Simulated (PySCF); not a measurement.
Ionisation energy of Bk⁵⁹⁺ by level of theory

Bk⁵⁹⁺ [Kr] 4d2 (3F) → Bk⁶⁰⁺ [Kr] 4d1 (2D), as a difference of total energies. Calculation: PySCF 2.14, in an uncontracted even-tempered set (18 s from 9.2 bohr⁻², ratio 2.5; 14 p from 12 bohr⁻², ratio 2.5; 8 d from 12 bohr⁻², ratio 2.5; 4 f from 48 bohr⁻², ratio 2.7; 3 g from 73 bohr⁻², ratio 2.7); scalar relativity by spin-free X2C-1e. Correlated levels: outer shells: [Ar] 3d10 frozen; virtual orbitals above 40 to 60 times the deepest correlated orbital energy dropped. The calculations carry no spin-orbit coupling.

```json
{"method": "UHF", "ionisation energy (eV)": "3754.2"}
{"method": "MP2 (outer shells)", "ionisation energy (eV)": "3753.9"}
{"method": "SCS-MP2 (outer shells)", "ionisation energy (eV)": "3753.9"}
{"method": "CCSD (outer shells)", "ionisation energy (eV)": "3753.8"}
{"method": "CCSD(T) (outer shells)", "ionisation energy (eV)": "3753.8"}
```

Spin-orbit coupling is strong in these open shells (close to jj coupling). The scalar numbers leave it out and a first-order estimate fails, so it can dominate the gap to the real levels.

Breit and QED terms and the two-electron picture change are absent.

For comparison: 3797 ± 7 eV (theoretical estimate listed by NIST; NIST Atomic Spectra Database, ionization energies).
